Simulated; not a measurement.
Stepwise reaction of `CS[Si](Cl)(Cl)SC` with hydrogen fluoride, as a gas-phase model of exchange steps in deposition or etching. ΔE in kJ/mol; ΔG adds harmonic PBE0-D4 terms to CCSD(T)/CBS, at 1 bar.

Isolated molecules relaxed with PBE0-D4/def2-TZVP; ΔE leaves out vibrations. CCSD(T)/CBS is the MP2 limit (def2-TZVPP, def2-QZVPP) plus CCSD(T) − MP2 in def2-TZVPP, frozen cores. This one scheme is used for every species. DFT in def2-TZVPP. B3LYP here is the variant with VWN-RPA as its local correlation; programs differ in this. Each species was taken in one conformer, which may not be the lowest.

```csv
step,reaction,PBE-D4,B3LYP-D4,ωB97M-V,CCSD(T)/CBS,ΔG(400 K)
1,`CS[Si](Cl)(Cl)SC` + H–F → `CS[Si](F)(Cl)Cl` + CH₃SH,-58.9,-73.0,-76.7,-68.5,-80.1
```

Problem. Give the row of step 2, `CS[Si](F)(Cl)Cl` + H–F → `F[Si](F)(Cl)Cl` + CH₃SH. (An estimate is asked.)

Solution. The calculation gave: 
```tsv
step	reaction	PBE-D4	B3LYP-D4	ωB97M-V	CCSD(T)/CBS	ΔG(400 K)
2	`CS[Si](F)(Cl)Cl` + H–F → `F[Si](F)(Cl)Cl` + CH₃SH	-64.0	-78.5	-81.5	-77.1	-85.1
```

Problem. By hand: ΔE of the 2 steps together at CCSD(T)/CBS.

Solution. (-68.5) + (-77.1) = -145.6 kJ/mol, or -72.8 kJ/mol a step.

In ΔE each step is lower than the one before. All are downhill at CCSD(T)/CBS. ΔG lies between -85.1 and -80.1 kJ/mol a step. PBE-D4 differs from CCSD(T)/CBS by 9.6 to 13.1 kJ/mol a step. Isolated molecules leave out the surface, adducts and barriers. Largest T1 diagnostic: 0.010.

Wall times of runs on species here (2 to 13 atoms): PBE-D4/def2-TZVPP single point (5 runs), 0.2 to 12 s each on 2 to 4 threads, plus one NVIDIA H100 GPU for one of the runs; MP2/def2-QZVPP single point (2 runs), 16 to 22 s each on 2 to 4 threads, plus one NVIDIA H100 GPU for one of the runs. They ran on various AMD EPYC, Arm Neoverse and Intel Xeon processors (where recorded). Some hosts and some GPUs were shared with other jobs. The program was a development build.
